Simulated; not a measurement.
The numbers below are computed, except where a source is named.
All-electron atom: Db+ in [Rn] 5f14 6d2.5 7s1.5 (fractional occupations, a model configuration).

Code: a radial shooting solver on a logarithmic mesh with Libxc functionals. Model: Dirac Kohn-Sham, PBE, spin-unpolarised, spherical densities, finite nucleus; open shells are shared between the two j in proportion to 2j + 1; Fermi nuclear charge, rms radius 5.96 fm (estimated from 0.836 A^(1/3) + 0.57 fm).

Energy parts (Ry):
part                        energy
total                  -79437.7821
kinetic                106244.4951
electron-nucleus      -213341.9974
Hartree                 28893.6158
exchange-correlation    -1233.8955

Orbitals (lengths in bohr, moments of r in powers of bohr):
| orbital | occ. | eigenvalue (Ry) | <r^4> | <r> | <1/r> | small-component weight |
|---|---|---|---|---|---|---|
| 1s1/2 | 2 | -11839.39 | 9.346e-08 | 0.01106 | 159.1 | 1.75e-01 |
| 2s1/2 | 2 | -2333.109 | 0.00001173 | 0.04547 | 41.68 | 4.24e-02 |
| 2p1/2 | 2 | -2265.454 | 6.344e-06 | 0.03592 | 41.91 | 4.28e-02 |
| 2p3/2 | 4 | -1708.962 | 0.00001576 | 0.04810 | 26.61 | 3.38e-02 |
| 3s1/2 | 2 | -613.3710 | 0.0004183 | 0.1195 | 14.85 | 1.48e-02 |
| 3p1/2 | 2 | -581.1379 | 0.0003433 | 0.1111 | 14.82 | 1.49e-02 |
| 3p3/2 | 4 | -448.5935 | 0.0006625 | 0.1328 | 10.75 | 1.22e-02 |
| 3d3/2 | 4 | -398.0571 | 0.0004048 | 0.1136 | 10.65 | 1.21e-02 |
| 3d5/2 | 6 | -373.6619 | 0.0004822 | 0.1197 | 9.961 | 1.15e-02 |
| 4s1/2 | 2 | -168.5468 | 0.007998 | 0.2570 | 6.357 | 5.65e-03 |
| 4p1/2 | 2 | -153.1854 | 0.007838 | 0.2531 | 6.262 | 5.57e-03 |
| 4p3/2 | 4 | -116.4279 | 0.01391 | 0.2937 | 4.873 | 4.54e-03 |
| 4d3/2 | 4 | -92.34744 | 0.01356 | 0.2861 | 4.703 | 4.32e-03 |
| 4d5/2 | 6 | -86.03346 | 0.01568 | 0.2974 | 4.459 | 4.09e-03 |
| 4f5/2 | 6 | -54.32099 | 0.01373 | 0.2781 | 4.233 | 3.74e-03 |
| 4f7/2 | 8 | -52.51793 | 0.01470 | 0.2834 | 4.142 | 3.65e-03 |
| 5s1/2 | 2 | -40.79649 | 0.1240 | 0.5163 | 2.910 | 2.04e-03 |
| 5p1/2 | 2 | -34.22278 | 0.1396 | 0.5285 | 2.802 | 1.93e-03 |
| 5p3/2 | 4 | -24.29196 | 0.2508 | 0.6119 | 2.263 | 1.53e-03 |
| 5d3/2 | 4 | -14.69572 | 0.3637 | 0.6598 | 2.048 | 1.29e-03 |
| 5d5/2 | 6 | -13.24869 | 0.4288 | 0.6872 | 1.948 | 1.21e-03 |
| 5f5/2 | 6 | -2.42109 | 1.697 | 0.8879 | 1.485 | 7.46e-04 |
| 5f7/2 | 8 | -2.17609 | 1.955 | 0.9144 | 1.442 | 7.10e-04 |
| 6s1/2 | 2 | -6.69805 | 2.747 | 1.114 | 1.228 | 5.22e-04 |
| 6p1/2 | 2 | -4.60874 | 4.137 | 1.220 | 1.107 | 4.32e-04 |
| 6p3/2 | 4 | -2.94099 | 9.342 | 1.486 | 0.8723 | 2.89e-04 |
| 6d3/2 | 1 | -0.80937 | 61.08 | 2.226 | 0.5776 | 1.23e-04 |
| 6d5/2 | 1.5 | -0.71329 | 82.82 | 2.396 | 0.5344 | 1.05e-04 |
| 7s1/2 | 1.5 | -0.96017 | 139.5 | 2.931 | 0.4308 | 7.12e-05 |

The highest occupied level is 6d5/2 at -9.705 eV. The electron density at the nucleus is 1.878e+07 e/bohr^3.

The run behind this needed 0.21 s on one thread (processor not recorded).
